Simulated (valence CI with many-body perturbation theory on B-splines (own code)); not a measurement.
The numbers below are computed, except where a source is named.
## Basis-set convergence for Th19+

Level of theory: relativistic CI+MBPT: three valence electrons over a frozen Dirac-Fock core [Xe] 4f14, a basis of 7 s, 7 p, 8 d, 6 f, 4 g, 1 h functions for each j, with the one-electron correlation potential Σ1 (screened to all orders), the two-electron term Σ2, the three-electron term Σ3, Breit, model QED; selected single and double excitations, second order for the rest, scaled by the run's own slope (own B-spline code, finite nucleus).

No measured spectrum was set against this ion. As an estimate, terms of the open shell hold to 2 to 4 % of their energy, and close levels can change places. Only levels of the ground parity were solved; by the run's estimate the other parity begins above the list, which can be wrong where configurations are misplaced.

The reference run has the lowest level (5d3/2^3) J=3/2 and an ionisation energy of 452.681 eV. Its largest variational space holds 5056 state functions.

Levels are named by their leading jj configuration (3d3/2^4 stands for four electrons in 3d with j = 3/2), which in mixed levels can hold well under half, so a name can repeat and another be missing. Letters in brackets count levels of one name in rising energy.

Changed runs:
A. basis 6 s, 6 p, 5 d, 5 f, 1 g
B. basis 5 s, 5 p, 4 d, 4 f

Excitation energies of the reference run in cm⁻¹, and shifts in cm⁻¹:

| Level | Reference | A | B |
| --- | --- | --- | --- |
| (5d3/2^2 5d5/2) J=5/2 [a] | 56701 | -140 | -428 |
| (5d3/2^2 5d5/2) J=3/2 | 67149 | -68 | +62 |
| (5d3/2^2 5d5/2) J=7/2 | 72928 | -25 | +126 |
| (5d3/2^2 5d5/2) J=9/2 | 74914 | +34 | +415 |
| (5d3/2^2 5d5/2) J=1/2 | 75364 | -38 | +261 |
| (5d3/2^2 5d5/2) J=5/2 [b] | 108500 | +64 | +640 |
| (5d3/2 5d5/2^2) J=7/2 [a] | 129492 | -84 | -119 |
| (5d3/2 5d5/2^2) J=9/2 | 136423 | -81 | +16 |
| (5d3/2 5d5/2^2) J=3/2 [a] | 143743 | -25 | +116 |
| (5d3/2 5d5/2^2) J=1/2 | 148148 | +11 | +496 |
| (5d3/2 5d5/2^2) J=5/2 [a] | 152564 | +21 | +564 |
| (5d3/2 5d5/2^2) J=11/2 | 152644 | +53 | +742 |
| Ionisation energy (eV) | 452.681 | -0.041 | -0.104 |

Timing: 3 timed runs behind this took 51 to 65 s of wall time each, on one thread of Arm Neoverse V1. The hosts were shared with other jobs, which can slow a run.
